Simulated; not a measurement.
Question: Name a neutral molecule of C, Ge, S and H with LUMO energy (B3LYP/def2-TZVPP) between -0.85 and -0.55 eV and size of the dipole moment (PBE/def2-TZVPP) between 1.55 and 1.85 D (PBE0-D4/def2-TZVP geometry).

Answer: `S/C=[CH]\[GeH3]` (-0.64 eV, 1.64 D); `CC#C[S][GeH3]` (-0.57 eV, 1.56 D); `S[CH](S)[GeH3]` (-0.60 eV, 1.61 D). Other molecules can fit too; these were computed, each in one conformer that needn't be the lowest.

B3LYP here is the variant with VWN-RPA as its local correlation; programs differ in this.

Wall times of runs on species here: PBE0-D4/def2-TZVP vibrational analysis (2 runs), 1.8 to 2.6 min each. They ran on 4 threads of Intel Xeon at 2.8 GHz (where recorded). Some shared hosts; development build.
